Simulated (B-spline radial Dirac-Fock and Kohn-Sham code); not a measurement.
# Magnetic form factor of the 6d shell of Mt

System: the free meitnerium atom, [Rn] 5f14 6d7 7s1 7p1 (not the ground configuration).

Method: Dirac-Fock orbitals of the configuration average with a finite nucleus. Computed with a radial finite-basis atomic code. ⟨j_K⟩ is the integral of the 6d radial density with the spherical Bessel function j_K(4πsr), s = sin θ/λ.

```
s (Å⁻¹)     ⟨j0⟩     ⟨j2⟩     ⟨j4⟩
      0   1.0000   0.0000   0.0000
   0.06   0.8924   0.0419   0.0008
   0.08   0.8174   0.0697   0.0024
   0.09   0.7751   0.0848   0.0037
   0.12   0.6370   0.1307   0.0100
   0.14   0.5418   0.1589   0.0164
   0.18   0.3620   0.2021   0.0339
   0.22   0.2127   0.2226   0.0551
   0.27   0.0802   0.2181   0.0812
   0.33  -0.0063   0.1825   0.1045
    0.4  -0.0380   0.1247   0.1150
    0.5  -0.0234   0.0516   0.1029
   0.61   0.0061   0.0063   0.0711
   0.76   0.0227  -0.0078   0.0290
   0.93   0.0156   0.0017   0.0032
   1.15   0.0014   0.0112  -0.0020
   1.41  -0.0025   0.0085   0.0041
```

Radial moments of the shell: ⟨r²⟩ = 4.310, ⟨r⁴⟩ = 33.85, ⟨r⁶⟩ = 470.6 in powers of bohr.
